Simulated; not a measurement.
Pt+, configuration [Xe] 4f14 5d9.

All-electron calculation, scalar-relativistic Kohn-Sham, r2SCAN, spin-polarised, spherical densities, finite nucleus; open shells are filled with parallel spins first (spin-orbit coupling, left out, can overturn this in heavy ions); meta-GGA in the generalised Kohn-Sham scheme; Fermi nuclear charge, rms radius 5.427 fm. Program: a radial shooting solver on a logarithmic mesh with Libxc functionals.

Energy parts (Ry):
total: -36822.8565
kinetic: 41049.5669
electron-nucleus: -91445.5918
Hartree: 14282.3310
exchange-correlation: -709.1627

Orbitals (lengths in bohr, moments of r in powers of bohr; <r^-3> diverges for s and p1/2; r(90%) holds 90 % of the orbital's charge):
orbital  occ.  eigenvalue (Ry)      <r^2>       <r^4>  <r^-3>  r(90%)
1s up       1        -5769.998  0.0004063   4.525e-07       -  0.0313
1s down     1        -5769.999  0.0004063   4.525e-07       -  0.0313
2s up       1        -1016.194   0.006201  0.00006663       -   0.112
2s down     1        -1016.187   0.006201  0.00006663       -   0.112
2p up       3        -880.7045   0.005203  0.00005373   24240   0.106
2p down     3        -880.6989   0.005203  0.00005373   24240   0.106
3s up       1        -239.9437    0.03997    0.002409       -   0.274
3s down     1        -239.9428    0.03997    0.002409       -   0.274
3p up       3        -200.3078    0.04101    0.002639    5533   0.281
3p down     3        -200.3063    0.04101    0.002639    5533   0.281
3d up       5        -157.2067    0.03403    0.002037   689.8   0.264
3d down     5        -157.2024    0.03403    0.002037   689.7   0.264
4s up       1        -52.49159     0.1943     0.05452       -   0.595
4s down     1        -52.48576     0.1943     0.05453       -   0.595
4p up       3        -39.43611     0.2216     0.07273    1317   0.640
4p down     3        -39.43109     0.2216     0.07273    1316   0.640
4d up       5        -23.48854     0.2533      0.1022   143.4   0.698
4d down     5        -23.48254     0.2532      0.1021   143.3   0.698
4f up       7         -5.80506     0.3252      0.2239   27.08   0.833
4f down     7         -5.79599     0.3244      0.2222   27.10   0.832
5s up       1         -8.25326      1.030       1.552       -    1.37
5s down     1         -8.21198      1.027       1.541       -    1.37
5p up       3         -4.85847      1.392       2.960   211.5    1.61
5p down     3         -4.80623      1.387       2.939   212.9    1.61
5d up       5         -1.08463      3.151       18.93   12.00    2.55
5d down     4         -1.02657      3.211       20.01   11.94    2.58

The highest occupied level is 5d down at -13.967 eV. Spin moment in Bohr magnetons: 1. The density falls to 0.001 e/bohr^3 at r = 3.82 bohr. For comparison, the ionisation energy in NIST's Atomic Spectra Database is 18.6 eV (measured). In exact Kohn-Sham theory the highest level is minus the ionisation energy, but local and semilocal functionals leave it too shallow, through self-interaction and a potential that decays too fast; potentials with the right tail come closer. The spin density at the nucleus is -5.965 e/bohr^3 (1s -0.010, 2s -0.960, 3s 0.243, 4s 1.521, 5s -6.759).

The calculation behind this needed 0.21 s on one thread (processor not recorded).
